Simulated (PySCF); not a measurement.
# Computed spin Hamiltonian

Compound: C3HClF5 (doublet state).
Geometry (GFN2-xTB, Å), atoms numbered from 1 in this order:
```
atom  x, y, z in Å
F1    -2.1468   -0.4528   -0.5696
C2    -1.1072   -0.2436    0.2278
F3    -1.3830    0.8198    0.9870
F4    -0.9952   -1.2957    1.0368
C5     0.2030   -0.0114   -0.5880
F6    -0.0745    0.8592   -1.5857
F7     0.4738   -1.2032   -1.2206
C8     1.3363    0.4933    0.2136
Cl9    1.6831   -0.1496    1.7157
H10    2.0194    1.1885   -0.2397
```

The hyperfine couplings belong to this conformer and change with its torsions.

As a line formula: `FC(C([CH]Cl)(F)F)(F)F` [radical].

Computed with UKS B3LYP, pcH-1 on C Cl F H, non-relativistic, mean-field spin-orbit, GIAO (PySCF). The structure is a single GFN2-xTB conformer in the gas phase; no vibrational or solvent corrections. The geometry wasn't refined by DFT: couplings that depend on bond lengths, twists or pyramidal angles can differ widely from those at the functional's own minimum. Stability of the SCF solution: not tested.

```
g1, g2, g3                      : 2.00170, 2.00837, 2.00999
g_iso                           : 2.00669
Form of g                       : rhombic: the two nearest values differ by 19 % of g3 − g1
⟨S²⟩                            : 0.7539 (exact 0.7500)
HOMO–LUMO gap, α and β orbitals : 7.42, 5.97 eV
Total energy                    : -1074.29845 Eh
Basis functions                 : 245
```

Hyperfine couplings atom by atom, in MHz; T1 to T3 are the principal values of the dipolar part:

| atom | isotope | a_iso | of which spin–orbit | T1 | T2 | T3 | Mulliken spin population |
| --- | --- | --- | --- | --- | --- | --- | --- |
| F1 | 19F | 7.3 | 0.0 | -6.7 | -5.8 | 12.5 | 0.00 |
| C2 | 13C | 15.3 | 0.0 | -2.0 | -1.2 | 3.2 | 0.01 |
| F3 | 19F | 9.7 | 0.0 | -7.4 | -6.5 | 14.0 | 0.00 |
| F4 | 19F | 7.0 | 0.1 | -6.7 | -5.3 | 12.0 | 0.00 |
| C5 | 13C | -27.1 | 0.0 | -2.3 | 0.9 | 1.4 | -0.02 |
| F6 | 19F | 7.6 | -0.4 | -25.9 | -15.2 | 41.0 | 0.01 |
| F7 | 19F | 190.5 | 0.7 | -88.7 | -82.9 | 171.6 | 0.03 |
| C8 | 13C | 101.1 | 0.6 | -78.8 | -78.5 | 157.3 | 0.88 |
| Cl9 | 35Cl | 7.4 | 0.0 | -38.7 | -28.2 | 66.9 | 0.13 |
| H10 | 1H | -62.4 | 0.1 | -35.8 | -2.5 | 38.3 | -0.04 |

The largest Mulliken spin populations are on C8 (+0.88) and Cl9 (+0.13). C8 is the only atom above +0.15. The angles at C8 add up to 359.5°, so it is planar; its axial dipolar tensor and the negative coupling of its proton fit spin in a p orbital normal to that plane.

Axes: g3 points within 4° of the C5–C8 bond.

Under fast tumbling the dipolar parts average out, and these isotropic splittings remain: 2 × 19F (F6/F7, I = 1/2, 3 lines) with 3.53 mT, 1 × 1H (H10, I = 1/2, 2 lines) with 2.22 mT, 3 × 19F (F1/F3/F4, I = 1/2, 4 lines) with 0.28 mT and 1 × 35Cl (Cl9, I = 3/2, 4 lines) with 0.26 mT.

Class means assume fast exchange of nuclei equivalent by connectivity; if that motion is slow, each nucleus keeps its own coupling. The 19F value of +99.1 MHz is a mean of couplings from 7.6 to 190.5 MHz in this one geometry, not an average over conformers.

Main isotope only: 35Cl (natural samples also hold 24 % 37Cl, magnetic too, which adds its own pattern).

The 13C coupling of C8 (101.1 MHz) shows only in satellite lines or after enrichment, since that isotope makes up about 1.07 % of natural carbon.

β density exceeds α density at some nuclei, such as C5 (-0.0241) and H10 (-0.0140), spin density in bohr⁻³. In a single determinant that takes different orbitals for the two spins, that is spin polarisation.

Run time: the PySCF run behind this (10 atoms in its input) took 86 s of wall time on one thread of Arm Neoverse V1, with a peak memory of 0.89 GiB. The host was shared, so the time is rough.
